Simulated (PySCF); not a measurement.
## Magnetic susceptibility: `C=C[C@@H]1[C@@]2(C[C@H]2Br)[C@]1(F)Br`, C7H7Br2F

Geometry:
```json
{"atom": "C1", "x (Å)": "2.398", "y (Å)": "-0.561", "z (Å)": "-1.547"}
{"atom": "C2", "x (Å)": "1.151", "y (Å)": "-0.231", "z (Å)": "-1.257"}
{"atom": "C3", "x (Å)": "0.759", "y (Å)": "0.425", "z (Å)": "0.002"}
{"atom": "C4", "x (Å)": "-0.584", "y (Å)": "0.146", "z (Å)": "0.616"}
{"atom": "C5", "x (Å)": "-1.137", "y (Å)": "-0.414", "z (Å)": "1.875"}
{"atom": "C6", "x (Å)": "-1.602", "y (Å)": "-0.918", "z (Å)": "0.534"}
{"atom": "Br7", "x (Å)": "-3.387", "y (Å)": "-0.487", "z (Å)": "-0.063"}
{"atom": "C8", "x (Å)": "-0.343", "y (Å)": "1.470", "z (Å)": "0.032"}
{"atom": "F9", "x (Å)": "-0.180", "y (Å)": "2.525", "z (Å)": "0.865"}
{"atom": "Br10", "x (Å)": "-1.233", "y (Å)": "2.037", "z (Å)": "-1.584"}
{"atom": "H11", "x (Å)": "2.653", "y (Å)": "-1.036", "z (Å)": "-2.477"}
{"atom": "H12", "x (Å)": "3.211", "y (Å)": "-0.365", "z (Å)": "-0.867"}
{"atom": "H13", "x (Å)": "0.347", "y (Å)": "-0.435", "z (Å)": "-1.952"}
{"atom": "H14", "x (Å)": "1.576", "y (Å)": "0.613", "z (Å)": "0.692"}
{"atom": "H15", "x (Å)": "-1.812", "y (Å)": "0.205", "z (Å)": "2.450"}
{"atom": "H16", "x (Å)": "-0.511", "y (Å)": "-1.059", "z (Å)": "2.475"}
{"atom": "H17", "x (Å)": "-1.313", "y (Å)": "-1.904", "z (Å)": "0.196"}
```

Method: GIAO wB97X-D/pcSseg-1 magnetisability, rotational g tensor and spin-rotation constants, non-relativistic, gas phase (PySCF). Geometry: GFN2-xTB.

The calculation is non-relativistic, which matters for the atoms heavier than Zn.

Problem. How diamagnetic is it, and how anisotropic?

Solution. Isotropic -2158 × 10⁻³⁰ J/T², or -129.9 × 10⁻⁶ cm³/mol; principal values -2273, -2166, -2034 × 10⁻³⁰ J/T², anisotropy 207 × 10⁻³⁰ J/T² (root of half the summed squared differences of the principal values). The susceptibility is in cgs units.

Problem. Split it along the inertial axes a, b, c into diamagnetic and paramagnetic parts about the centre of mass, with the quadrupole moment.

Solution. 
```tsv
axis	χ (10⁻⁶ cm³/mol)	diamagnetic (10⁻⁶ cm³/mol)	paramagnetic (10⁻⁶ cm³/mol)	summed x² of all electrons (Å²)	quadrupole Θ (D Å)
a	-123.8	-1486.6	1362.8	414.4	-4.87
b	-136.2	-2280.4	2144.2	227.3	+6.26
c	-129.8	-2722.2	2592.4	123.1	-1.39
```
Anisotropies 2χaa − χbb − χcc = +18.5 and 2χbb − χaa − χcc = -18.9 × 10⁻⁶ cm³/mol. Θ is traceless in Buckingham's convention.

Problem. And the rotational g tensor?

Solution. 
| axis | rotational constant (GHz) | g | nuclear part | electronic part |
| --- | --- | --- | --- | --- |
| a | 0.8286 | -0.0069 | 0.5237 | -0.5305 |
| b | 0.4977 | -0.0027 | 0.4987 | -0.5014 |
| c | 0.4112 | -0.0026 | 0.4981 | -0.5008 |

Asymmetric top; isotopes 79Br, 12C, 19F, 1H; no vibrational averaging.

Time and hardware: the PySCF run behind this (17 atoms in its input) took 4.3 min of wall time on one thread of AMD EPYC, with a peak memory of 1.5 GiB. The host was shared with other jobs, which can slow a run.
